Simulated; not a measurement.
Species: Bk III. Configuration: [Rn] 5f7.5 7s1.5 (fractional occupations, a model configuration). Calculated with a radial shooting solver on a logarithmic mesh with Libxc functionals: Dirac Kohn-Sham, LDA (Slater exchange, Perdew-Wang correlation), spin-unpolarised, spherical densities, finite nucleus; open shells are shared between the two j in proportion to 2j + 1; Fermi nuclear charge, rms radius 5.82 fm (estimated from 0.836 A^(1/3) + 0.57 fm).

Radial electron density D(r) = 4 pi r^2 rho(r):

```
   r/bohr * D(r) (the largest magnitude, 189, reaches the edge; | marks zero)
 0.002117 |                    *
 0.002484 |                       *
 0.002892 |                           *
 0.003394 |                               *
 0.003951 |                                  *
 0.004637 |                                      *
 0.005398 |                                         *
 0.006334 |                                           *
 0.007374 |                                            *
 0.008654 |                                            *
  0.01016 |                                           *
  0.01182 |                                         *
  0.01387 |                                       *
  0.01615 |                                      *
  0.01895 |                                       *
  0.02206 |                                         *
  0.02589 |                                              *
  0.03014 |                                                  *
  0.03537 |                                                      *
  0.04151 |                                                      *
  0.04833 |                                                   *
  0.05671 |                                               *
  0.06602 |                                            *
  0.07748 |                                             *
  0.09019 |                                                  *
   0.1058 |                                                     *
   0.1232 |                                                   *
   0.1446 |                                            *
   0.1697 |                                    *
   0.1975 |                                  *
   0.2318 |                                     *
   0.2699 |                                       *
   0.3167 |                                   *
   0.3687 |                          *
   0.4327 |                 *
   0.5037 |              *
   0.5911 |             *
   0.6937 |           *
   0.8075 |         *
   0.9476 |       *
    1.103 |     *
    1.295 |   *
    1.507 |  *
    1.769 | *
    2.059 |*
    2.416 |*
    2.836 *
    3.301 *
    3.874 *
     4.51 *
    5.292 *
    6.161 *
     7.23 *
    8.417 *
```

D(r) has 4 maxima, at r = 0.00799, 0.0389, 0.109, 0.268 bohr, and minima at 0.0167, 0.0687, 0.193 bohr, inside which lie 2.09, 10.86, 30.30 electrons.

Timing: the calculation behind this took 0.28 s of wall time on one thread (processor not recorded).
